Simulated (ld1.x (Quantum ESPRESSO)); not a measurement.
**PBE PAW dataset for Hg, scalar-relativistic all-electron reference.**

ld1.x (Quantum ESPRESSO) 7.5 input, shortened:

```
&input
   title='Hg', zed=80., rel=1, dft='PBE', iswitch=3,
   config='[Xe] 4f14 5d10 6s1.75 6p0.25'
 /
 &inputp
   pseudotype=3, lpaw=.true., tm=.true., lloc=-1, rcloc=1.15,
   nlcc=.true., new_core_ps=.true., rcore=0.80,
   which_augfun='BESSEL', rmatch_augfun=1.15
 /
6
5S  1  0   2.00   0.00  1.15  1.40  0.0
6S  2  0   1.75   0.00  1.15  1.40  0.0
5P  2  1   6.00   0.00  1.35  1.70  0.0
6P  3  1   0.25   0.00  1.35  1.70  0.0
5D  3  2  10.00   0.00  1.75  2.35  0.0
5D  3  2   0.00  -0.40  1.75  2.35  0.0
 &test
   configts(1)='5s2 5p6 5d10 6s1.75 6p0.25'
 /
```

Q: Does the generator finish with these settings?

A: Yes, a potential is produced.

Q: What does a ghost test show?

A: Ghost state, extra bound levels that the all-electron valence spectrum of the same l lacks: d at -44.3 eV (s, p not tested). A true bound ghost makes a file unfit for plane-wave use.

Q: Is the overlap operator S = 1 + Σ q|β⟩⟨β| positive definite (Bessel basis up to 400 Ry)?

A: No: its lowest eigenvalue is -0.203, in the s channel, so the generalised eigenproblem breaks down once the basis is large enough.

Its largest configuration-test error is -6.6 meV (5s2 5p6 5d10 6s0 6p0). Test run stopped at test 4 of 7 (negative rho).

Its overlap operator is not positive definite in a basis up to 400 Ry (lowest eigenvalue s -0.20, p -0.13), so the file is unfit for use: the generalised eigenproblem breaks down once the basis is large enough, and its test numbers describe a broken file.

Time and hardware: the calculation behind this took 3 s on one thread (processor not recorded).
